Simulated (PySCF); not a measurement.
AlFH₄O₂SSi, SMILES [SiH2]([S][Al]([OH])[OH])F. Atoms are numbered in the order given.

```xyz
10

Si    -1.8021    -0.3873     0.0955
F     -0.6135    -0.6492    -1.1501
S     -0.5424     0.6084     1.4209
Al     0.9652     0.1007    -0.2352
O      1.5750     1.3609    -1.2044
O      1.9210    -1.2703     0.0811
H     -2.2682    -1.7504     0.4404
H     -2.8673     0.3870    -0.5858
H      1.2629     2.2687    -1.2174
H      2.7865    -1.4080    -0.3134
```
Charge 0, spin multiplicity 1.

Geometry optimised at B3LYP-D3(BJ)/def2-SVP. The structure was generated by enumeration; whether it is a known compound was not checked. The values are those of a single conformer, in which F also binds to Al and closes a four-membered Si–S–Al–F ring that the SMILES does not show.

Method: M06-2X/def2-TZVP run with PySCF.

Atomic charges (e):

```json
[
 {"atom": "Si1", "Mulliken": "0.44", "meta-Löwdin": "0.87", "IAO": "0.99", "Löwdin": "0.04"},
 {"atom": "F2", "Mulliken": "-0.29", "meta-Löwdin": "-0.47", "IAO": "-0.50", "Löwdin": "0.13"},
 {"atom": "S3", "Mulliken": "(withheld)", "meta-Löwdin": "-0.46", "IAO": "-0.52", "Löwdin": "0.33"},
 {"atom": "Al4", "Mulliken": "(withheld)", "meta-Löwdin": "1.15", "IAO": "1.25", "Löwdin": "-0.55"},
 {"atom": "O5", "Mulliken": "(withheld)", "meta-Löwdin": "-0.80", "IAO": "-0.85", "Löwdin": "-0.13"},
 {"atom": "O6", "Mulliken": "(withheld)", "meta-Löwdin": "-0.80", "IAO": "-0.86", "Löwdin": "-0.13"},
 {"atom": "H7", "Mulliken": "0.01", "meta-Löwdin": "-0.09", "IAO": "-0.12", "Löwdin": "-0.03"},
 {"atom": "H8", "Mulliken": "0.00", "meta-Löwdin": "-0.09", "IAO": "-0.13", "Löwdin": "-0.03"},
 {"atom": "H9", "Mulliken": "0.33", "meta-Löwdin": "0.35", "IAO": "0.37", "Löwdin": "0.18"},
 {"atom": "H10", "Mulliken": "0.33", "meta-Löwdin": "0.35", "IAO": "0.37", "Löwdin": "0.19"}
]
```

**Question.** Fill in the missing entries. (Estimate from the structure and the level; the computed values follow.)

**Answer.** 
- S3, Mulliken: -0.33
- Al4, Mulliken: 0.66
- O5, Mulliken: -0.58
- O6, Mulliken: -0.58
